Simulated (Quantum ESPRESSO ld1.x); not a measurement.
ld1.x (Quantum ESPRESSO 7.5) input

```
 &input
    atom='At',
    iswitch=1,
    rel=2,
    dft='SLA-VWN',
    config='[Hg] 6p2',
    rel_dist='energy',
    verbosity='high',
    lsmall=.true.,
    prefix='ld1',
    max_out_wfc=37,
    file_charge='ld1.rho',
 /
```

Command: `OMP_NUM_THREADS=1 ld1.x < ld1.in > ld1.out`

Output (excerpt):

```
     Program LD1 v.7.5 starts

     --------------------------- All-electron run ----------------------------

     dirac relativistic calculation

     atomic number is 85.00
     dft =SLA-VWN   lsd =0 sic =0 latt =0  beta=0.20 tr2=1.0E-14
     Exchange-correlation= SLA-VWN
                           (   1   2   0   0   0   0   0)
     mesh =2131 r(mesh) =  99.22091 a.u. xmin = -8.00 dx = 0.00800
     1 Ry =  13.60569312 eV, c = 137.03599908

     n l j   nl                  e(Ry)          e(Ha)          e(eV)
     Spin orbit split results
     1 0 0.5 1S 1( 2.00)   -7034.881644796   -3517.440822398 -95714.4408157
     2 0 0.5 2S 1( 2.00)   -1275.994979828    -637.997489914 -17360.7961220
     2 1 0.5 2P 1( 2.00)   -1227.303658185    -613.651829093 -16698.3169420
     2 1 1.5 2P 1( 4.00)   -1036.349998547    -518.174999274 -14100.2600482
     3 0 0.5 3S 1( 2.00)    -312.877156923    -156.438578462  -4256.9105823
     3 1 0.5 3P 1( 2.00)    -290.818244087    -145.409122043  -3956.7837836
     3 1 1.5 3P 1( 4.00)    -247.778015193    -123.889007596  -3371.1916373
     4 0 0.5 4S 1( 2.00)     -75.268163252     -37.634081626  -1024.0755311
     4 1 0.5 4P 1( 2.00)     -65.599778021     -32.799889010   -892.5304487
     4 1 1.5 4P 1( 4.00)     -54.831509189     -27.415754595   -746.0206875
     3 2 1.5 3D 1( 4.00)    -211.825464300    -105.912732150  -2882.0322629
     3 2 2.5 3D 1( 6.00)    -202.770941444    -101.385470722  -2758.8392035
     5 0 0.5 5S 1( 2.00)     -15.820511945      -7.910255972   -215.2490306
     5 1 0.5 5P 1( 2.00)     -12.354929147      -6.177464573   -168.0973745
     5 1 1.5 5P 1( 4.00)     -10.140184279      -5.070092140   -137.9642355
     4 2 1.5 4D 1( 4.00)     -39.151760685     -19.575880342   -532.6868411
     4 2 2.5 4D 1( 6.00)     -37.144081888     -18.572040944   -505.3709795
     6 0 0.5 6S 1( 2.00)      -3.443134551      -1.721567276    -46.8462321
     5 2 1.5 5D 1( 4.00)      -5.213127914      -2.606563957    -70.9282186
     5 2 2.5 5D 1( 6.00)      -4.920707410      -2.460353705    -66.9496350
     4 3 2.5 4F 1( 6.00)     -16.687249552      -8.343624776   -227.0415965
     4 3 3.5 4F 1( 8.00)     -16.209501737      -8.104750869   -220.5415063
     6 1 0.5 6P 1( 2.00)      -2.582690387      -1.291345194    -35.1392928
     6 1 1.5 6P 1( 0.00)      -2.273231257      -1.136615628    -30.9288869
     Averaged results
     1 0     1S 1( 2.00)   -7034.881644796   -3517.440822398 -95714.4408157
     2 0     2S 1( 2.00)   -1275.994979828    -637.997489914 -17360.7961220
     2 1     2P 1( 6.00)   -1100.001218427    -550.000609213 -14966.2790128
     3 0     3S 1( 2.00)    -312.877156923    -156.438578462  -4256.9105823
     3 1     3P 1( 6.00)    -262.124758157    -131.062379079  -3566.3890194
     4 0     4S 1( 2.00)     -75.268163252     -37.634081626  -1024.0755311
     4 1     4P 1( 6.00)     -58.420932133     -29.210466067   -794.8572746
     3 2     3D 1(10.00)    -206.392750586    -103.196375293  -2808.1164273
     5 0     5S 1( 2.00)     -15.820511945      -7.910255972   -215.2490306
     5 1     5P 1( 6.00)     -10.878432568      -5.439216284   -148.0086152
     4 2     4D 1(10.00)     -37.947153407     -18.973576703   -516.2973241
     6 0     6S 1( 2.00)      -3.443134551      -1.721567276    -46.8462321
     5 2     5D 1(10.00)      -5.037675612      -2.518837806    -68.5410684
     4 3     4F 1(14.00)     -16.414250801      -8.207125400   -223.3272592
     6 1     6P 1( 2.00)      -2.376384300      -1.188192150    -32.3323555

     final scf error:  4.3E-15 reached in  28 iterations

     Etot =  -45827.368410 Ry,  -22913.684205 Ha, -623513.111225 eV

     Ekin =   54115.478551 Ry,   27057.739275 Ha,  736278.594368 eV
     Encl = -116475.064038 Ry,  -58237.532019 Ha,-1584723.977777 eV
     Eh   =   17337.561985 Ry,    8668.780993 Ha,  235889.547875 eV
     Exc  =    -805.344909 Ry,    -402.672455 Ha,  -10957.275692 eV
```

Run on one thread of a shared host, so times are rough (Intel(R) Xeon(R) Processor @ 2.60GHz): 0.79 s of CPU time, 1.6 s wall, 28 iterations on 2131 mesh points.
